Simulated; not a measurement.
`FC(F)(F)SC(F)(F)F`, relaxed with RKS PBE-D4/def2-SVP in the Gaussian-basis code of the program from a rough embedded geometry. The force threshold is 0.03 eV/Å; the program also tests the step.

Charge 0, multiplicity 1.

Start:

```xyz
9

F    -0.559   -0.130    1.726
C    -1.146    0.163    0.513
F    -0.993    1.502    0.287
F    -2.527   -0.098    0.751
S    -0.580   -0.779   -0.855
C     1.096   -0.265   -0.655
F     1.205    1.079   -0.705
F     1.849   -0.795   -1.615
F     1.658   -0.677    0.553
```

| step | energy (eV) | largest force (eV/Å) | largest move (Å) |
| --- | --- | --- | --- |
| 1 | -29170.6257 | 3.118 | 0.000 |
| 2 | -29170.9675 | 1.756 | 0.121 |
| 3 | -29171.0895 | 0.307 | 0.055 |
| 4 | -29171.0965 | 0.067 | 0.027 |
| 5 | -29171.0969 | 0.017 | 0.006 |

End:

```xyz
9

F    -0.662   -0.081    1.769
C    -1.252    0.204    0.598
F    -1.146    1.525    0.398
F    -2.553   -0.120    0.672
S    -0.563   -0.784   -0.798
C     1.205   -0.271   -0.666
F     1.360    1.058   -0.752
F     1.837   -0.853   -1.698
F     1.774   -0.678    0.477
```

Run time 16 s (2 threads of an AMD EPYC 7R13 on a shared host); peak host memory 0.19 GiB.
